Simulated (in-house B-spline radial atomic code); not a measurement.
Ionisation energies along the 6-electron series, configuration 1s2 2s2 2p1/2(2), as differences of self-consistent energies. Dirac energy differences include first-order Breit, QED and recoil terms. NIST's values go from ground level to ground level; the uncertainty of those that are theory runs from under 0.1 % in few-electron ions to several per cent in heavy many-electron ones. Computed with a radial B-spline atomic code at the basis-set limit: Dirac-Hartree-Fock, jj configuration that fills j = l - 1/2 first, finite nuclei.

A number in brackets counts the electrons of a j subshell.

```
   ion  configuration after  ionisation energy (eV)  IE/(q+1)² (eV)  -ε less Coulomb ΔSCF (eV)  Breit and QED recoil part (eV)  tabulated value (eV)    tabulated kind  computed minus tabulated (eV)
Sg100+    [He] 2s2 2p1/2(1)                 44921.4          4.4036                     2.7825                         -180.03                 44900  tabulated theory                             21
Bh101+    [He] 2s2 2p1/2(1)                       ?               ?                          ?                               ?                     ?  tabulated theory                              ?
Hs102+    [He] 2s2 2p1/2(1)                 47306.0           4.459                     2.9251                         -197.27                 47300  tabulated theory                              6
Mt103+    [He] 2s2 2p1/2(1)                       ?               ?                          ?                               ?                     ?  tabulated theory                              ?
Ds104+    [He] 2s2 2p1/2(1)                 49816.6          4.5185                     3.0851                         -216.34                 49800  tabulated theory                             17
```

Task: Fill in the row of Bh101+.

Result: ionisation energy (eV): 46098.4; IE/(q+1)² (eV): 4.4308; -ε less Coulomb ΔSCF (eV): 2.8518; Breit and QED recoil part (eV): -188.45; tabulated value (eV): 46100; computed minus tabulated (eV): -2.

Task: Fill in the row of Mt103+.

Result: ionisation energy (eV): 48544.7; IE/(q+1)² (eV): 4.4882; -ε less Coulomb ΔSCF (eV): 3.0028; Breit and QED recoil part (eV): -206.55; tabulated value (eV): 48500; computed minus tabulated (eV): 45.

Run times: 10 timed runs behind this took 0.08 to 0.2 s of wall time each (median 0.11 s), on one thread (processor not recorded).
